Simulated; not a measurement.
Kinetic energies: the exact non-interacting value of the Kohn-Sham orbitals and orbital-free approximations, as 100 (|E| - |E exact|)/|E exact|, negative where the magnitude is too small. Species: Bh [Rn] 5f14 6d5 7s2; Og [Rn] 5f14 6d10 7s2 7p6; Tl+ [Hg]; Co4+ [Ar] 3d5; Tb4+ [Xe] 4f7. All-electron calculation, non-relativistic Kohn-Sham, PBE, spin-polarised, spherical densities, point nucleus. Program: a radial shooting solver on a logarithmic mesh with Libxc functionals. Every spin shell is full or empty, so the densities are truly spherical. Functionals are evaluated on that one density, not self-consistently.

| functional | Bh | Og | Tl+ | Co4+ | Tb4+ |
|---|---|---|---|---|---|
| exact (hartree) | 36733.1 | 46322.7 | 18960.9 | 1377.45 | 11223.3 |
| Thomas-Fermi | -4.19 | -4.08 | -4.60 | -6.48 | -4.97 |
| von Weizsacker | -67.91 | -68.94 | -64.75 | -48.37 | -61.89 |
| TF + vW | +27.90 | +26.98 | +30.66 | +45.15 | +33.15 |
| TF + vW/9 | -0.62 | -0.63 | -0.68 | -0.74 | -0.73 |
| LC94 | +0.04 | +0.03 | +0.02 | +0.01 | -0.01 |
| APBEK | +0.06 | +0.04 | +0.05 | +0.10 | +0.03 |
| revAPBEK | +0.17 | +0.15 | +0.18 | +0.36 | +0.18 |
| Perdew 92 | -0.62 | -0.62 | -0.67 | -0.73 | -0.72 |
| Pearson | -0.75 | -0.74 | -0.83 | -1.28 | -0.92 |
| DePristo-Kress | -0.19 | -0.21 | -0.20 | -0.07 | -0.20 |
| Ernzerhof | -0.44 | -0.46 | -0.47 | -0.29 | -0.49 |

Cost: 5 timed runs behind this took 0.13 to 0.35 s of wall time each (median 0.28 s), on one thread (processor not recorded).
